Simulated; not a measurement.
The radium ion Ra16+, 72 electrons, occupied as [Xe] 4f14 5d4 (the NIST ground configuration). Method: scalar-relativistic Kohn-Sham, LDA (Slater exchange, VWN5 correlation), spin-polarised, spherical densities, finite nucleus; open shells are filled with parallel spins first (spin-orbit coupling, left out, can overturn this in heavy ions); Fermi nuclear charge, rms radius 5.7211 fm; computed with a radial shooting solver on a logarithmic mesh with Libxc functionals.

Normalised radial functions P(r) = r R(r), r in bohr:

r           5p up  5p down  5d down
0.002309   0.0174   0.0175   0.0002
0.003055   0.0271   0.0273   0.0004
0.004074   0.0426   0.0428   0.0009
0.00539    0.0652   0.0655   0.0019
0.007132   0.0984   0.0989   0.0040
0.009437   0.1450   0.1457   0.0083
0.01249    0.2066   0.2075   0.0167
0.01652    0.2802   0.2814   0.0331
0.02186    0.3532   0.3548   0.0634
0.02892    0.3979   0.3997   0.1160
0.03827    0.3691   0.3707   0.1992
0.05063    0.2179   0.2188   0.3135
0.067     -0.0672  -0.0676   0.4363
0.08864   -0.3972  -0.3990   0.5042
0.1182    -0.5544  -0.5568   0.4112
0.1564    -0.2984  -0.2994   0.0879
0.207      0.3108   0.3128  -0.3849
0.2739     0.7800   0.7834  -0.7082
0.3624     0.5355   0.5358  -0.5374
0.4794    -0.3845  -0.3898   0.1588
0.6344    -1.2240  -1.2290   0.9483
0.8394    -1.3050  -1.3024   1.2637
1.111     -0.7676  -0.7638   0.9581
1.469     -0.2481  -0.2480   0.4293
1.944     -0.0391  -0.0397   0.1035
2.572     -0.0025  -0.0026   0.0113
3.404     0.0000  -0.0001   0.0004

5p up: eigenvalue -443.47 eV, 3 radial nodes at r = 0.0632, 0.181, 0.432 bohr, <r> = 0.783 bohr, 90 % of the charge inside 1.10 bohr. 5p down: eigenvalue -438.80 eV, 3 radial nodes at r = 0.0632, 0.181, 0.431 bohr, <r> = 0.782 bohr, 90 % of the charge inside 1.10 bohr. 5d down (empty): eigenvalue -338.49 eV, 2 radial nodes at r = 0.165, 0.454 bohr, <r> = 0.883 bohr, 90 % of the charge inside 1.26 bohr.

The calculation behind this took 0.3 s (wall time) on one thread (processor not recorded).
